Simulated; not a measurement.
Question: Charge is removed step by step from the 5s1/2 level of Lv, starting from [Rn] 5f14 6d10 7s2 7p4. Code: a radial shooting solver on a logarithmic mesh with Libxc functionals. Model: Dirac Kohn-Sham, LDA (Slater exchange, Perdew-Wang correlation), spin-unpolarised, spherical densities, finite nucleus; open shells fill j = l - 1/2 first; Fermi nuclear charge, rms radius 6.12 fm (estimated from 0.836 A^(1/3) + 0.57 fm). At the starting occupation the eigenvalue is -928.14 eV. Estimate the energy to remove one whole electron from this level, the eigenvalue at the end, and how far E(n) bends from a straight line.

Answer: Delta-SCF 942.49 eV; final eigenvalue -957.18 eV; the deviation from the straight line is -3.633 eV at 0.5 electron removed, the largest on the grid computed. Slater's transition state (half an electron removed) gives 942.40 eV. Integrating minus the eigenvalue over the occupation (Janak's theorem) gives 942.49 eV. The mean slope of the eigenvalue, de/dn, is 29.0 eV per electron.

Time and hardware: 5 timed runs behind this took 0.27 to 0.28 s of wall time each (median 0.27 s), on one thread of Arm Neoverse N1. The hosts were shared, so the times are rough.
